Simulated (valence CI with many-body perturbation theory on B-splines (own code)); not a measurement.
**Energy levels of Fr⁴⁸⁺**

Calculated by valence CI with perturbative core correlation (CI+MBPT): three valence electrons over a frozen Dirac-Fock core [Kr], a basis of 9 s, 9 p, 10 d, 8 f, 5 g, 3 h, 1 i functions for each j, with the one-electron correlation potential Σ1, the two-electron term Σ2, the three-electron term Σ3, Breit, model QED; selected CI, second order for the rest (own B-spline code, finite nucleus).

No measured spectrum was set against this ion. As an estimate, large intervals hold to a few tenths of a per cent, small ones and those within an open d or f shell to about a per cent. Only levels of the ground parity were solved; by the run's estimate the other parity begins above the list, which can be wrong where configurations are misplaced.

Levels 1 to 19 of 19, with energies above the lowest level, (4d3/2^3) J=3/2. "Leading %" is the weight of the configuration and term that name the level; weights of strongly mixed levels are sums over their largest components and can fall short. In the jj column 3d3/2^4 stands for four electrons in 3d with j = 3/2.

| No. | Configuration | Term | J | E (eV) | Leading % | g | Second component | Leading jj |
| --- | --- | --- | --- | --- | --- | --- | --- | --- |
| 1 | 4d³ | ⁴F | 3/2 | 0.00 | 42 | 0.738 | 41 % 4d³ ²D | 4d3/2^3 (99 %) |
| 2 | 4d³ | ⁴F | 5/2 | 39.68 | 80 | 1.058 | 17 % 4d³ ²D | 4d3/2^2 4d5/2 (99 %) |
| 3 | 4d³ | ⁴P | 3/2 | 42.43 | 38 | 1.167 | 33 % 4d³ ⁴F | 4d3/2^2 4d5/2 (99 %) |
| 4 | 4d³ | ²H | 9/2 | 44.90 | 48 | 1.032 | 41 % 4d³ ²G | 4d3/2^2 4d5/2 (100 %) |
| 5 | 4d³ | ²G | 7/2 | 44.91 | 50 | 1.036 | 29 % 4d³ ⁴F | 4d3/2^2 4d5/2 (98 %) |
| 6 | 4d³ | ⁴P | 1/2 | 45.15 | 57 | 1.800 | 43 % 4d³ ²P | 4d3/2^2 4d5/2 (100 %) |
| 7 | 4d³ | ²D | 5/2 | 56.50 | 47 | 1.224 | 28 % 4d³ ⁴P | 4d3/2^2 4d5/2 (98 %) |
| 8 | 4d³ | ⁴F | 7/2 | 83.72 | 69 | 1.131 | 28 % 4d³ ²G | 4d3/2 4d5/2^2 (99 %) |
| 9 | 4d³ | ⁴F | 9/2 | 86.27 | 49 | 1.133 | 40 % 4d³ ²H | 4d3/2 4d5/2^2 (99 %) |
| 10 | 4d³ | ⁴P | 3/2 | 88.30 | 40 | 1.107 | 37 % 4d³ ²D | 4d3/2 4d5/2^2 (100 %) |
| 11 | 4d³ | ²P | 1/2 | 89.81 | 57 | 1.524 | 43 % 4d³ ⁴P | 4d3/2 4d5/2^2 (100 %) |
| 12 | 4d³ | ⁴P | 5/2 | 90.13 | 44 | 1.316 | 33 % 4d³ ²D | 4d3/2 4d5/2^2 (98 %) |
| 13 | 4d³ | ²H | 11/2 | 90.96 | 100 | 1.084 |  | 4d3/2 4d5/2^2 (100 %) |
| 14 | 4d³ | ²D | 5/2 | 94.85 | 43 | 1.084 | 43 % 4d³ ²F | 4d3/2 4d5/2^2 (99 %) |
| 15 | 4d³ | ²F | 7/2 | 95.01 | 76 | 1.083 | 22 % 4d³ ²G | 4d3/2 4d5/2^2 (99 %) |
| 16 | 4d³ | ²D | 3/2 | 104.77 | 82 | 0.867 | 14 % 4d³ ²P | 4d3/2 4d5/2^2 (98 %) |
| 17 | 4d³ | ²G | 9/2 | 130.23 | 48 | 1.170 | 40 % 4d³ ⁴F | 4d5/2^3 (99 %) |
| 18 | 4d³ | ²P | 3/2 | 136.50 | 44 | 1.156 | 39 % 4d³ ²D | 4d5/2^3 (98 %) |
| 19 | 4d³ | ²D | 5/2 | 141.50 | 58 | 1.172 | 22 % 4d³ ²F | 4d5/2^3 (98 %) |

The ionisation energy to 4d² ³F2 of the next ion comes out as 2633.6 eV (NIST: 2631 ± 4 eV (theoretical)). All 19 levels together are meant to be complete up to 147.16 eV.

Timing: the calculation behind this took 65 s of wall time on one thread of Arm Neoverse V1. The host was shared with other jobs, which can slow a run.
